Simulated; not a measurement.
Consider the ligand exchange at a B–C bond: `CB[CH2][AlH2]` + `NC=[Se]` → `CBNC=[Se]` + `[CH3][AlH2]`.

Gas-phase electronic energies from the program, PBE0-D4/def2-TZVP geometries. CCSD(T)/CBS adds triple-zeta CCSD(T) − MP2 to the extrapolated MP2 energy (def2 sets, frozen cores). This one scheme is used for every species. For Se outer-core shells are correlated without core-valence functions, which leaves a few kJ/mol of doubt a bond. Scalar relativity is left out up to krypton. Each species was taken in one conformer, which may not be the lowest.

```tsv
species	CCSD(T)/CBS(def2) energy (Eh)
`CB[CH2][AlH2]`	-347.72419
`NC=[Se]`	-2495.24969
`CBNC=[Se]`	-2559.94708
`[CH3][AlH2]`	-283.05813
```

Task: Work out ΔE.

Result: ΔE = (-2559.94708) + (-283.05813) − (-347.72419) − (-2495.24969) = -0.03133 Eh = -19.7 kcal/mol.

Largest T1 diagnostic among the species: 0.017.

Leaving LDA and LC-ωPBE aside and taking each functional with its dispersion term where it has one, the values, not all of them listed here, spread over 2.4 kcal/mol, from B2PLYP to PBE-D4. At CCSD(T), def2-SVP lies −2.6 kcal/mol from the extrapolated value and def2-TZVPP −0.4 kcal/mol.

Wall times of runs on species here (6 to 12 atoms): PBE-D4/def2-TZVPP single point (4 runs), 1.3 to 3 s each; CCSD(T)/def2-TZVPP single point (4 runs), 6 s to 5.4 min each. They ran on 2 to 4 threads of various AMD EPYC and Arm Neoverse processors (where recorded). Some hosts were shared with other jobs. The program was a development build.
